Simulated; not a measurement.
Reaction (redistribution): `F[SiH2][AlH][Cl]` + `[SiH3]N[CH2][GeH3]` → `F[SiH2][AlH][NH][SiH3]` + `Cl[CH2][GeH3]`

Isolated molecules relaxed with PBE0-D4/def2-TZVP; ΔE leaves out vibrations. CCSD(T)/CBS adds triple-zeta CCSD(T) − MP2 to the extrapolated MP2 energy (def2 sets, frozen cores). DFT in def2-TZVPP. For Ge outer-core shells are correlated without core-valence functions, which leaves a few kJ/mol of doubt a bond. Scalar relativity is left out up to krypton. One conformer a species, not always the lowest.

`F[SiH2][AlH][Cl]`:

Z-matrix (Å, degrees):
```
Si
Al 1 2.462
F 1 1.608 2 110.8
H 1 1.490 2 111.8 3 119.9
H 1 1.490 2 111.8 3 -119.9
Cl 2 2.098 1 118.0 3 0.1
H 2 1.581 1 124.5 3 -179.9
```

`[SiH3]N[CH2][GeH3]`:

Cartesian coordinates in Å:
```
Si -1.837 1.206 -0.407
N -0.254 0.722 0.057
C 0.402 -0.444 -0.499
Ge 1.667 -1.232 0.790
H -2.214 2.364 0.443
H -1.975 1.605 -1.841
H -2.764 0.063 -0.188
H 0.379 1.430 0.395
H -0.351 -1.208 -0.717
H 0.924 -0.244 -1.444
H 0.905 -1.797 1.998
H 2.614 -0.118 1.278
H 2.503 -2.347 0.135
```

`F[SiH2][AlH][NH][SiH3]`:

```xyz
12

F    -2.025    1.283   -1.056
Si   -0.503    1.549   -1.525
Al    1.062    1.005    0.306
N     0.826   -0.537    1.169
Si   -0.334   -1.779    0.857
H    -0.430    2.981   -1.936
H    -0.271    0.737   -2.754
H     2.273    1.921    0.767
H     1.457   -0.727    1.939
H    -1.067   -1.390   -0.376
H     0.321   -3.099    0.639
H    -1.309   -1.945    1.969
```

`Cl[CH2][GeH3]`:

Cartesian coordinates in Å:
```
Cl 1.561 1.314 -0.989
C 0.916 0.259 0.294
Ge -0.904 -0.338 -0.150
H 1.593 -0.588 0.395
H 0.926 0.828 1.223
H -1.812 0.891 -0.288
H -0.863 -1.120 -1.469
H -1.417 -1.245 0.983
```

```tsv
level	ΔE (kJ/mol)	difference from CCSD(T)/CBS
PBE-D4	42.8	2.1
PBE0-D4	46.1	5.4
B2PLYP	42.8	2.1
PBE	44.2	3.5
r2SCAN	43.3	2.6
PBE0	47.4	6.7
HF/def2-TZVPP	53.2	12.5
MP2/def2-TZVPP	40.9	0.2
SCS-MP2/def2-TZVPP	40.1	-0.6
MP2/CBS(def2)	41.2	0.5
CCSD(T)/CBS	40.7	0
```

Largest T1 diagnostic among the species: 0.012.

In def2-TZVPP, CCSD(T) changes the Hartree–Fock value by −12.7 kJ/mol (the triples alone add −2.6 kJ/mol) and MP2 changes it by −12.3 kJ/mol. From PBE to PBE0 (25 % exact exchange), in def2-TZVPP and without D4, ΔE moves by +3.2 kJ/mol.

CCSD(T)/CBS has its own doubt, a few kJ/mol and more with outer-core shells, so smaller differences from it don't rank the levels.

Wall times of runs on species here (7 to 13 atoms): PBE-D4/def2-TZVPP single point (4 runs), 1.4 to 3.4 s each; PBE0-D4/def2-TZVPP single point (4 runs), 1.7 to 4.4 s each; PBE0-D4/def2-TZVP relaxation (4 runs), 19 to 89 s each; PBE0-D4/def2-TZVP vibrational analysis (3 runs), 51 s to 2.3 min each; CCSD(T)/def2-TZVPP single point (4 runs), 18 s to 5.3 min each. They ran on 2 to 4 threads of various Arm Neoverse and Intel Xeon processors (where recorded). Some hosts were shared with other jobs. The program was a development build.
